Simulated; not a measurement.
Ac60+, 29 electrons, occupied as [Ar] 3d10 4s1.

Method: scalar-relativistic Kohn-Sham, r2SCAN, spin-polarised, spherical densities, finite nucleus; open shells are filled with parallel spins first (spin-orbit coupling, left out, can overturn this in heavy ions); meta-GGA in the generalised Kohn-Sham scheme; Fermi nuclear charge, rms radius 5.6697 fm; computed with a radial shooting solver on a logarithmic mesh with Libxc functionals.

Energy parts (eV):
total: -616285.80
kinetic: 726141.78
electron-nucleus: -1431516.98
Hartree: 97389.94
exchange-correlation: -8300.53

Orbitals (lengths in bohr, moments of r in powers of bohr; r(90%) holds 90 % of the orbital's charge):
1s up: occ. 1; eigenvalue (eV) -110788.0; <r^2> 0.0002872; r(90%) 0.0264
1s down: occ. 1; eigenvalue (eV) -110786.2; <r^2> 0.0002872; r(90%) 0.0264
2s up: occ. 1; eigenvalue (eV) -23407.12; <r^2> 0.004288; r(90%) 0.0937
2s down: occ. 1; eigenvalue (eV) -23406.11; <r^2> 0.004288; r(90%) 0.0937
2p up: occ. 3; eigenvalue (eV) -20245.29; <r^2> 0.003766; r(90%) 0.0906
2p down: occ. 3; eigenvalue (eV) -20244.24; <r^2> 0.003766; r(90%) 0.0906
3s up: occ. 1; eigenvalue (eV) -8356.652; <r^2> 0.02648; r(90%) 0.223
3s down: occ. 1; eigenvalue (eV) -8354.734; <r^2> 0.02647; r(90%) 0.223
3p up: occ. 3; eigenvalue (eV) -7456.541; <r^2> 0.02767; r(90%) 0.230
3p down: occ. 3; eigenvalue (eV) -7454.368; <r^2> 0.02764; r(90%) 0.230
3d up: occ. 5; eigenvalue (eV) -6671.716; <r^2> 0.02263; r(90%) 0.214
3d down: occ. 5; eigenvalue (eV) -6669.472; <r^2> 0.02260; r(90%) 0.214
4s up: occ. 1; eigenvalue (eV) -4159.588; <r^2> 0.1005; r(90%) 0.422
4s down: occ. 0; eigenvalue (eV) -4134.731; <r^2> 0.1003; r(90%) 0.422

The highest occupied level is 4s up at -4159.6 eV. Spin moment in Bohr magnetons: 1. For comparison, the ionisation energy in NIST's Atomic Spectra Database is 4175 eV (semi-empirical). In exact Kohn-Sham theory the highest level is minus the ionisation energy, but local and semilocal functionals leave it too shallow, through self-interaction and a potential that decays too fast; potentials with the right tail come closer.

Timing: the run behind this took 0.12 s (wall time) on one thread (processor not recorded).
